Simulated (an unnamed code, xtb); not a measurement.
**Two structures of C3HSe−**

We compare I, `[C-]#CC=[Se]`, a singlet, with II, a singlet given by its coordinates. Both are isolated ions in the gas phase, relaxed with BLYP-D3(BJ)/def2-SVPD.

I (Å):

```yaml
atoms:
  - { symbol: C, position_ang: [-0.9203, -0.4506, -0.4937] }
  - { symbol: C, position_ang: [-0.9524, -0.7232, 0.7534] }
  - { symbol: C, position_ang: [-0.9629, -1.1041, 2.0796] }
  - { symbol: Se, position_ang: [-1.3491, -0.0893, 3.5857] }
  - { symbol: H, position_ang: [-0.7075, -2.1605, 2.2953] }
```

II (Å):

| atom | x (Å) | y (Å) | z (Å) |
| --- | --- | --- | --- |
| C | 0.2349 | -0.6011 | -0.7058 |
| C | 0.6715 | 0.2970 | 0.2344 |
| C | -0.7093 | -0.2003 | 0.2507 |
| Se | 1.9970 | 1.3595 | 0.9654 |
| H | 0.4357 | -1.2225 | -1.5932 |

Close contacts (Å): C1–C2 1.37, C1–C3 1.40, C2–C3 1.47, C2–Se4 1.85, C1–H5 1.10.

Problem. Estimate which is lower in electronic energy at CCSD(T)/def2-SVPD, and by roughly how much.

Solution. The CCSD(T)/def2-SVPD calculation puts structure I lower, by 0.117 eV.

How the difference moves with the method:

```
                level               geometry  E(II) − E(I) (eV)  departure from the last row (eV)  job, with rough time for the two
             GFN2-xTB               GFN2-xTB              −0.143                            −0.260                      optimisation
            HF/STO-3G               GFN2-xTB              −0.632                            −0.750              single point, 0.22 s
  r2SCAN-D4/def2-SVPD               GFN2-xTB              +0.054                            −0.064               single point, 2.7 s
BLYP-D3(BJ)/def2-SVPD  BLYP-D3(BJ)/def2-SVPD              +0.339                            +0.221                optimisation, 12 s
         HF/def2-SVPD  BLYP-D3(BJ)/def2-SVPD              −0.338                            −0.455           part of the CCSD(T) run
        MP2/def2-SVPD  BLYP-D3(BJ)/def2-SVPD              −0.006                            −0.123           part of the CCSD(T) run
    CCSD(T)/def2-SVPD  BLYP-D3(BJ)/def2-SVPD              +0.117                                                  single point, 14 s
```

GFN2-xTB, HF/STO-3G, HF/def2-SVPD put the two in the other order. MP2/def2-SVPD finds them nearly level. The largest departure from CCSD(T)/def2-SVPD is that of HF/STO-3G, 0.750 eV. MP2 in a larger basis moves the difference by +0.018 eV, a step that isn't added because spin contamination makes open-shell MP2 unreliable in this search.

With harmonic frequencies from BLYP-D3(BJ)/def2-SVPD (ideal gas, rigid rotor, one conformer each, 200 K, 1 atm): the zero-point term adds −0.001 eV; ΔH is +0.110 and ΔG +0.123 eV.

The T1 diagnostic of structure I is large, so the coupled-cluster value is less sure. The correlated steps freeze 12 core orbitals; the filled d shell of Se is correlated, in a basis made for valence electrons. Programs: unnamed code, xtb 6.7.1; the last row on 2 threads of Arm Neoverse V2 on a shared host.
